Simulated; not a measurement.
Task: The nobelium ion No2+, [Rn] 5f14. All-electron calculation, non-relativistic Kohn-Sham, r2SCAN, spin-polarised, spherical densities, point nucleus; meta-GGA in the generalised Kohn-Sham scheme. Program: a radial shooting solver on a logarithmic mesh with Libxc functionals. Every spin shell is full or empty, so the densities are truly spherical. Functionals are evaluated on that one density, not self-consistently. Rank these orbital-free kinetic functionals by their error against the exact value of the orbitals, and give that value: Thomas-Fermi, von Weizsacker, TF + vW, TF + vW/9, TF + vW/5, LC94, APBEK, revAPBEK, Perdew 92, Thakkar, Pearson, LKT, PG1, DePristo-Kress, Ernzerhof.

Result: Exact: 32788.6 hartree. From best to worst, with 100 (|E| - |E exact|)/|E exact| (equal figures are ties): LC94 +0.05, APBEK +0.06, revAPBEK +0.18, DePristo-Kress -0.19, Ernzerhof -0.44, Perdew 92 -0.62, TF + vW/9 -0.63, Pearson -0.75, Thakkar -0.83, TF + vW/5 +2.27, Thomas-Fermi -4.25, PG1 +11.31, LKT +14.54, TF + vW +28.37, von Weizsacker -67.38.

The calculation behind this needed 0.23 s of wall time on one thread (processor not recorded).
